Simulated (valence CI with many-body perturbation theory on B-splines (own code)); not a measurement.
## At80+: electric-dipole lines

Level of theory: relativistic CI+MBPT: three valence electrons over a frozen Dirac-Fock core [He], a basis of 11 s, 11 p, 9 d, 7 f, 5 g, 2 h, 1 i functions for each j, with the one-electron correlation potential Σ1 (screened to all orders), the two-electron term Σ2, the three-electron term Σ3, Breit, model QED; selected single and double excitations, second order for the rest (own B-spline code, finite nucleus).

The last digits are not significant, and no measured levels were compared; by estimate large intervals hold to a few tenths of a per cent, small ones and those within an open d or f shell to about a per cent.

Lines 151 to 200 of 295 in falling wavelength, among levels below 19528 eV, chosen from the strongest by gf and those to the six lowest levels. Wavelengths and rates use the calculated energies. Electric multipoles are in the length gauge, E1 and E2 with the static RPA response of the core. Weak lines are less certain than strong ones. Lines between different terms over intervals too small for the method are left out, as are lines whose strength nearly cancels. The highest levels of a list are the least certain.

Levels are named by their leading jj configuration (3d3/2^4 stands for four electrons in 3d with j = 3/2), which in mixed levels can hold well under half, so a name can repeat and another be missing. Letters in brackets count levels of one name in rising energy.

| λ vac (Å) | Upper | Lower | A (s⁻¹) | S (a.u.) |
| --- | --- | --- | --- | --- |
| 0.9572 | (2s 2p1/2 3d3/2) J=3/2 [a] | (2s 2p1/2 2p3/2) J=5/2 | 1.14e+13 | 1.98e-05 |
| 0.9546 | (2s 2p1/2 3d3/2) J=5/2 | (2s 2p1/2 2p3/2) J=5/2 | 4.42e+14 | 1.14e-03 |
| 0.9540 | (2s 2p1/2 3d3/2) J=3/2 [a] | (2s 2p1/2 2p3/2) J=3/2 [a] | 2.36e+14 | 4.04e-04 |
| 0.9534 | (2s 2p3/2 3d3/2) J=5/2 [a] | (2s 2p3/2^2) J=5/2 | 2.55e+14 | 6.54e-04 |
| 0.9531 | (2s 2p1/2 3d3/2) J=3/2 [b] | (2s 2p1/2 2p3/2) J=5/2 | 1.06e+14 | 1.81e-04 |
| 0.9528 | (2s 2p3/2 3d3/2) J=3/2 [a] | (2s 2p3/2^2) J=5/2 | 4.46e+14 | 7.62e-04 |
| 0.9519 | (2s^2 3d3/2) J=3/2 | (2s^2 2p3/2) J=3/2 | 4.86e+14 | 8.28e-04 |
| 0.9514 | (2s 2p1/2 3d3/2) J=5/2 | (2s 2p1/2 2p3/2) J=3/2 [a] | 3.01e+13 | 7.68e-05 |
| 0.9500 | (2s 2p1/2 3d3/2) J=3/2 [b] | (2s 2p1/2 2p3/2) J=3/2 [a] | 2.24e+14 | 3.79e-04 |
| 0.9497 | (2s 2p1/2 3d3/2) J=1/2 | (2s 2p1/2 2p3/2) J=3/2 [a] | 6.25e+13 | 5.28e-05 |
| 0.9478 | (2s 2p1/2 3d5/2) J=5/2 [a] | (2s 2p1/2 2p3/2) J=3/2 [b] | 2.89e+14 | 7.28e-04 |
| 0.9473 | (2s 2p3/2 3d5/2) J=5/2 [a] | (2s 2p3/2^2) J=3/2 | 3.53e+14 | 8.88e-04 |
| 0.9463 | (2p1/2 2p3/2 3d5/2) J=3/2 [b] | (2p1/2 2p3/2^2) J=1/2 | 2.67e+15 | 4.46e-03 |
| 0.9462 | (2s 2p3/2 3d5/2) J=3/2 [a] | (2s 2p3/2^2) J=3/2 | 1.10e+15 | 1.84e-03 |
| 0.9461 | (2s 2p3/2 3d5/2) J=3/2 [a] | (2s 2p3/2^2) J=1/2 | 9.32e+14 | 1.56e-03 |
| 0.9459 | (2p1/2 2p3/2 3d5/2) J=1/2 | (2p1/2 2p3/2^2) J=1/2 | 2.86e+15 | 2.39e-03 |
| 0.9447 | (2s 2p3/2 3d5/2) J=1/2 | (2s 2p3/2^2) J=1/2 | 2.25e+15 | 1.87e-03 |
| 0.9444 | (2p1/2^2 3d5/2) J=5/2 | (2p1/2^2 2p3/2) J=3/2 | 2.76e+15 | 6.88e-03 |
| 0.9444 | (2s 2p1/2 3d5/2) J=5/2 [b] | (2s 2p1/2 2p3/2) J=3/2 [b] | 2.19e+15 | 5.45e-03 |
| 0.9444 | (2s 2p1/2 3d5/2) J=3/2 | (2s 2p1/2 2p3/2) J=3/2 [b] | 4.70e+14 | 7.82e-04 |
| 0.9443 | (2s 2p1/2 3d5/2) J=3/2 | (2s 2p1/2 2p3/2) J=1/2 | 2.04e+15 | 3.38e-03 |
| 0.9438 | (2p1/2 2p3/2 3d5/2) J=5/2 [a] | (2p1/2 2p3/2^2) J=5/2 | 9.52e+14 | 2.37e-03 |
| 0.9425 | (2p1/2 2p3/2 3d5/2) J=5/2 [b] | (2p1/2 2p3/2^2) J=5/2 | 1.25e+15 | 3.10e-03 |
| 0.9424 | (2p1/2 2p3/2 3d5/2) J=3/2 [a] | (2p1/2 2p3/2^2) J=3/2 | 1.84e+15 | 3.04e-03 |
| 0.9423 | (2p1/2 2p3/2 3d5/2) J=5/2 [a] | (2p1/2 2p3/2^2) J=3/2 | 1.57e+15 | 3.89e-03 |
| 0.9420 | (2p1/2 2p3/2 3d5/2) J=7/2 [b] | (2p1/2 2p3/2^2) J=5/2 | 4.45e+15 | 1.47e-02 |
| 0.9411 | (2p1/2 2p3/2 3d5/2) J=3/2 [b] | (2p1/2 2p3/2^2) J=5/2 | 3.24e+14 | 5.33e-04 |
| 0.9411 | (2s 2p1/2 3d5/2) J=5/2 [a] | (2s 2p1/2 2p3/2) J=5/2 | 3.76e+13 | 9.28e-05 |
| 0.9409 | (2p1/2 2p3/2 3d5/2) J=5/2 [b] | (2p1/2 2p3/2^2) J=3/2 | 2.87e+15 | 7.07e-03 |
| 0.9401 | (2p1/2 2p3/2 3p3/2) J=5/2 [b] | (2s 2p3/2^2) J=3/2 | 1.07e+15 | 2.64e-03 |
| 0.9388 | (2s 2p3/2 3d5/2) J=3/2 [b] | (2s 2p3/2^2) J=3/2 | 8.60e+14 | 1.41e-03 |
| 0.9388 | (2s 2p3/2 3d5/2) J=3/2 [b] | (2s 2p3/2^2) J=1/2 | 1.89e+15 | 3.08e-03 |
| 0.9387 | (2s 2p1/2 3d5/2) J=7/2 | (2s 2p1/2 2p3/2) J=5/2 | 2.81e+15 | 9.18e-03 |
| 0.9386 | (2s 2p3/2 3d5/2) J=5/2 [b] | (2s 2p3/2^2) J=3/2 | 3.00e+15 | 7.35e-03 |
| 0.9381 | (2p1/2^2 3p3/2) J=3/2 | (2s 2p1/2 2p3/2) J=1/2 | 1.04e+14 | 1.69e-04 |
| 0.9381 | (2s 2p1/2 3d5/2) J=5/2 [a] | (2s 2p1/2 2p3/2) J=3/2 [a] | 2.52e+15 | 6.16e-03 |
| 0.9380 | (2s 2p1/2 3p3/2) J=5/2 | (2s^2 2p3/2) J=3/2 | 7.94e+14 | 1.94e-03 |
| 0.9378 | (2s 2p1/2 3d5/2) J=5/2 [b] | (2s 2p1/2 2p3/2) J=5/2 | 3.86e+14 | 9.43e-04 |
| 0.9378 | (2s 2p1/2 3d5/2) J=3/2 | (2s 2p1/2 2p3/2) J=5/2 | 2.27e+13 | 3.69e-05 |
| 0.9378 | (2s 2p3/2 3d5/2) J=5/2 [a] | (2s 2p3/2^2) J=5/2 | 2.13e+15 | 5.20e-03 |
| 0.9373 | (2s 2p3/2 3d5/2) J=7/2 [a] | (2s 2p3/2^2) J=5/2 | 3.74e+15 | 1.21e-02 |
| 0.9366 | (2s 2p3/2 3d5/2) J=3/2 [a] | (2s 2p3/2^2) J=5/2 | 3.28e+14 | 5.32e-04 |
| 0.9362 | (2s^2 3d5/2) J=5/2 | (2s^2 2p3/2) J=3/2 | 2.08e+15 | 5.05e-03 |
| 0.9348 | (2s 2p1/2 3d5/2) J=5/2 [b] | (2s 2p1/2 2p3/2) J=3/2 [a] | 2.14e+14 | 5.17e-04 |
| 0.9348 | (2s 2p1/2 3d5/2) J=3/2 | (2s 2p1/2 2p3/2) J=3/2 [a] | 1.48e+14 | 2.38e-04 |
| 0.9331 | (2p1/2 2p3/2 3p3/2) J=7/2 | (2s 2p3/2^2) J=5/2 | 3.86e+14 | 1.24e-03 |
| 0.9317 | (2p1/2^2 3p3/2) J=3/2 | (2s 2p1/2 2p3/2) J=5/2 | 1.72e+12 | 2.75e-06 |
| 0.9307 | (2s 2p3/2 3d5/2) J=7/2 [b] | (2s 2p3/2^2) J=5/2 | 5.99e+14 | 1.91e-03 |
| 0.9287 | (2p1/2^2 3p3/2) J=3/2 | (2s 2p1/2 2p3/2) J=3/2 [a] | 8.59e+12 | 1.36e-05 |
| 0.8939 | (2p1/2^2 3d5/2) J=5/2 | (2s^2 2p3/2) J=3/2 | 1.09e+12 | 2.31e-06 |

Time and hardware: the run behind this took 84 s (wall time) on one thread of AMD EPYC 9R45 (Zen 5). The host was shared, so the time is rough.
